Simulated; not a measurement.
All-electron atom: Mn3+ in [Ar] 3d4.

All-electron calculation, Dirac Kohn-Sham, XLYP, spin-unpolarised, spherical densities, finite nucleus; open shells fill j = l - 1/2 first; Fermi nuclear charge, rms radius 3.7057 fm. Program: a radial shooting solver on a logarithmic mesh with Libxc functionals.

Energy parts (eV):
total: -31477.426
kinetic: 31884.853
electron-nucleus: -74391.327
Hartree: 12431.631
exchange-correlation: -1402.582

Orbitals (lengths in bohr, moments of r in powers of bohr; r(max) is where P^2 peaks):
orbital,occ.,eigenvalue (eV),r(max)
1s1/2,2,-6468.555,0.03986
2s1/2,2,-781.0768,0.2325
2p1/2,2,-674.4436,0.1866
2p3/2,4,-664.0004,0.1890
3s1/2,2,-121.6224,0.7334
3p1/2,2,-91.0373,0.7428
3p3/2,4,-89.7231,0.7496
3d3/2,4,-41.2788,0.7372
3d5/2,0,-41.1377,0.7394
4s1/2,0,-30.7428,2.115
4p1/2,0,-24.1670,2.399
4p3/2,0,-24.0099,2.416

The highest occupied level is 3d3/2 at -41.279 eV. For comparison, the ionisation energy in NIST's Atomic Spectra Database is 51.2 eV (semi-empirical). In exact Kohn-Sham theory the highest level is minus the ionisation energy, but local and semilocal functionals leave it too shallow, through self-interaction and a potential that decays too fast; potentials with the right tail come closer.

Beside tabulated values, note that spin-unpolarised runs miss the spin-polarisation part of the exchange energy of open shells.

The calculation behind this took 0.09 s (wall time) on one thread (processor not recorded).
